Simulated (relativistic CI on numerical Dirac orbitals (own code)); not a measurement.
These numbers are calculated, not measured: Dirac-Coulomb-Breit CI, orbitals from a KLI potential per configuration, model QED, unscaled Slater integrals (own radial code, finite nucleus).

Configuration list (outside the closed core [Ne]): 3s, 3p, 3d, 4s, 4p, 4d, 4f, 5s, 5p, 5d, 5f, 5g, 6s, 6p, 6d, 7s, 7p. Levels of other configurations are missing.

At this charge energies of transitions that change n are usually good to better than 1 %, and those within a shell (Δn = 0) to a few per cent.

Outline of the computed level scheme of Cf LXXXVIII. Lowest level of each configuration: 3s ²S1/2 at 0.00 eV; 3p ²P°1/2 at 255.15 eV; 3d ²D3/2 at 2008.67 eV; 4s ²S1/2 at 6594.67 eV; 4p ²P°1/2 at 6698.43 eV; 4d ²D3/2 at 7407.45 eV; 4f ²F°5/2 at 7588.18 eV; 5s ²S1/2 at 9498.63 eV; 5p ²P°1/2 at 9550.08 eV.

Some strong electric-dipole decays among the lowest 15 levels: 4f ²F°7/2 → 3d ²D5/2 (8.4e+14 s⁻¹); 4f ²F°5/2 → 3d ²D3/2 (8.3e+14 s⁻¹); 4d ²D5/2 → 3p ²P°3/2 (4.1e+14 s⁻¹); 4d ²D3/2 → 3p ²P°1/2 (2.8e+14 s⁻¹); 4p ²P°1/2 → 3s ²S1/2 (2.6e+14 s⁻¹); 4s ²S1/2 → 3p ²P°3/2 (2.3e+14 s⁻¹); 5p ²P°1/2 → 3s ²S1/2 (1.4e+14 s⁻¹); 5s ²S1/2 → 3p ²P°3/2 (1.0e+14 s⁻¹).

Time and hardware: the run behind this took 0.98 s on one thread (processor not recorded).
